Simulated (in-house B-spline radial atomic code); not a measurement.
**No: [Rn] 5f14 7s2**

Computed with a B-spline radial code for spherical atoms: Dirac-Kohn-Sham PBE, spherical fractional occupations, Fermi nucleus of rms radius 5.89892 fm.

Screening seen three ways: the hydrogenic charge with the same mean radius, Z_r = [3n² - l(l+1)]/(2<r>), the one with the same energy, Z_e = n√(-2ε), and Slater's rules. Values are occupation-weighted means over j. An effective charge above Z reflects the relativistic contraction of the inner shells.

| shell | electrons | ε (eV) | <r> (bohr) | Z_r | Z_e | Slater |
| --- | --- | --- | --- | --- | --- | --- |
| 1s | 2 | -149470 | 0.01162 | 129.06 | 104.81 | 101.70 |
| 2s | 2 | -29075 | 0.04784 | 125.41 | 92.46 | 97.85 |
| 2p | 6 | -23865 | 0.04584 | 109.08 | 83.76 | 97.85 |
| 3s | 2 | -7568.1 | 0.1253 | 107.71 | 70.75 | 90.75 |
| 3p | 6 | -6127.9 | 0.1308 | 95.58 | 63.67 | 90.75 |
| 3d | 10 | -4786.4 | 0.1216 | 86.35 | 56.27 | 80.85 |
| 4s | 2 | -2035.1 | 0.27 | 88.88 | 48.92 | 74.25 |
| 4p | 6 | -1558.4 | 0.2928 | 78.54 | 42.81 | 74.25 |
| 4d | 10 | -1064.5 | 0.3058 | 68.67 | 35.38 | 62.85 |
| 4f | 14 | -615.27 | 0.2951 | 61.00 | 26.90 | 51.45 |
| 5s | 2 | -469.14 | 0.5464 | 68.63 | 29.36 | 44.35 |
| 5p | 6 | -312.94 | 0.6163 | 59.23 | 23.98 | 44.35 |
| 5d | 10 | -145.82 | 0.7176 | 48.08 | 16.37 | 30.85 |
| 6s | 2 | -63.233 | 1.21 | 44.64 | 12.93 | 12.35 |
| 6p | 6 | -27.624 | 1.553 | 34.13 | 8.55 | 12.35 |
| 5f | 14 | -5.6332 | 1.067 | 29.53 | 3.22 | 19.45 |
| 7s | 2 | -4.1365 | 3.768 | 19.50 | 3.86 | 2.85 |

The least bound orbital is 7s1/2 at -4.137 eV, and it is also the most diffuse (<r> = 3.768 bohr).

Spin-orbit splittings of the orbital energies (j = l + 1/2 above j = l - 1/2 when positive): 2p 6486 eV, 3p 1534 eV, 3d 290 eV, 4p 420.2 eV, 4d 73.7 eV, 4f 20.71 eV, 5p 110.6 eV, 5d 16.22 eV, 6p 16.46 eV, 5f 2.331 eV.

For the 1s electron the small component carries 16.3 % of the norm, the zero-frequency Breit interaction raises the level by 739.6 eV, self-energy by 541.8 eV, and vacuum polarisation lowers it by 159.5 eV.

The density falls to 0.001 bohr⁻³ at 4.955 bohr; Σ<r²> = 85.102 bohr² gives, by the non-relativistic formula and without the paramagnetism of open shells, a Langevin diamagnetic susceptibility of -67.4×10⁻⁶ cm³/mol.

Time and hardware: the run behind this took 5.1 s (wall time) on one thread (processor not recorded).
